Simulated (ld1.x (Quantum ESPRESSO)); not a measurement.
PBE TM dataset for rhenium (Re), scalar-relativistic all-electron reference.

ld1.x (Quantum ESPRESSO) 7.5 was run on this input:

```
&input
   title='Re', zed=75., rel=1, dft='PBE', iswitch=3,
   config='[Xe] 4f14 5d5 6s2 6p0',
   nld=3, rlderiv=2.05, eminld=-8.0, emaxld=5.0, deld=0.04
 /
 &inputp
   pseudotype=2, tm=.true., lloc=1,
   nlcc=.true.,
   file_pseudopw='Re.UPF', file_wfcaegen='ae.wfc', file_wfcncgen='nc.wfc', file_beta='beta', file_chi='chi'
 /
3
5S  1  0   2.00   0.00  1.25  1.25  0.0
5D  3  2   5.00   0.00  1.65  1.65  0.0
5P  2  1   6.00   0.00  1.90  1.90  0.0
 &test
   configts(1)='5s2 5p6 5d5 6s2 6p0'
 /
```

Command:

```bash
ld1.x < Re.in > Re.out
```

The program printed (shortened: banner, matrices, multipoles, cross overlaps and the repeated all-electron block are left out):

```
[... start of the log left out ...]

       r > 0.82 : true rho core
       r < 0.82 : rho core = a sin(br)/r    a=  39.81  b=   3.22

      Integrated core pseudo-charge :  15.86

      Wfc   5S  rcut= 1.262  Using Troullier-Martins method

      Wfc   5D  rcut= 1.661  Using Troullier-Martins method

       Warning: n=2, l=0 expected 1 nodes, found 2
       Setting wfc to zero for this iteration
       (This warning will only be printed once per wavefunction)

     ------------------- End of pseudopotential generation -------------------

     Computing logarithmic derivative in   2.04170

       Warning: n=1, l=0 expected 0 nodes, found 1
       Setting wfc to zero for this iteration
       (This warning will only be printed once per wavefunction)

       Warning: n=2, l=1 expected 0 nodes, found 1
       Setting wfc to zero for this iteration
       (This warning will only be printed once per wavefunction)

       Warning: n=3, l=2 expected 0 nodes, found 1
       Setting wfc to zero for this iteration
       (This warning will only be printed once per wavefunction)

 %%%%%%%%%%%%%%%%%%%%%%%%%%%%%%%%%%%%%%%%%%%%%%%%%%%%%%%%%%%%%%%%%%%%%%%%%%%%%%
     Error in routine run_pseudo (1):
     Errors in PS-KS equation
 %%%%%%%%%%%%%%%%%%%%%%%%%%%%%%%%%%%%%%%%%%%%%%%%%%%%%%%%%%%%%%%%%%%%%%%%%%%%%%

     stopping ...
```

The run stopped because the pseudo-atom solver did not find the valence states with the expected number of nodes, which is the usual sign of a ghost state.

The run took about 0.97 s on one core of a shared server CPU.
